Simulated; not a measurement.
Values are calculated unless marked as measured or tabulated.
La III, configuration [Xe] 5d1. Code: a radial shooting solver on a logarithmic mesh with Libxc functionals. Model: scalar-relativistic Kohn-Sham, PBE, spin-polarised, spherical densities, finite nucleus; open shells are filled with parallel spins first (spin-orbit coupling, left out, can overturn this in heavy ions); Fermi nuclear charge, rms radius 4.855 fm.

Radial electron density D(r) = 4 pi r^2 rho(r):

r (bohr),D(r) (e/bohr),spin D(r)
0.002821,13.86,-0.0000716
0.003258,17.13,-0.0000882
0.003762,21.00,-0.000108
0.00438,25.80,-0.000132
0.005058,31.03,-0.000158
0.005842,36.87,-0.000188
0.006747,43.21,-0.000220
0.007854,50.24,-0.000256
0.009071,56.89,-0.000291
0.01048,63.12,-0.000327
0.0121,68.46,-0.000364
0.01408,72.57,-0.000406
0.01627,74.59,-0.000454
0.01878,74.62,-0.000516
0.02169,72.83,-0.000602
0.02505,69.90,-0.000723
0.02917,66.87,-0.000887
0.03368,65.57,-0.00105
0.0389,67.18,-0.00113
0.04493,72.34,-0.000960
0.0523,80.93,-0.000181
0.0604,89.87,0.00157
0.06976,96.45,0.00478
0.08056,97.83,0.00984
0.09379,92.60,0.0172
0.1083,83.43,0.0252
0.1251,74.79,0.0328
0.1445,71.36,0.0375
0.1682,75.00,0.0368
0.1942,81.58,0.0296
0.2243,84.13,0.0175
0.2591,77.25,0.00516
0.3016,60.54,-0.000844
0.3483,42.94,0.00656
0.4022,31.70,0.0284
0.4645,29.68,0.0586
0.5365,32.93,0.0832
0.6245,34.63,0.0852
0.7213,30.80,0.0577
0.833,23.17,0.0146
0.962,15.65,-0.0133
1.12,10.67,0.0105
1.293,8.674,0.101
1.494,7.744,0.243
1.725,6.584,0.389
2.008,4.811,0.485
2.319,3.048,0.485
2.679,1.662,0.408
3.093,0.7959,0.294
3.601,0.3286,0.178
4.159,0.1319,0.0950
4.803,0.04900,0.0422
5.547,0.01604,0.0152
6.458,0.003961,0.00389
7.458,0.0007969,0.000793
8.613,0.0001157,0.000116

D(r) has 4 maxima, at r = 0.0175, 0.0774, 0.219, 0.610 bohr, and minima at 0.0337, 0.144, 0.446 bohr, inside which lie 1.96, 11.18, 28.93 electrons.

Cost: the calculation behind this took 0.24 s on one thread (processor not recorded).
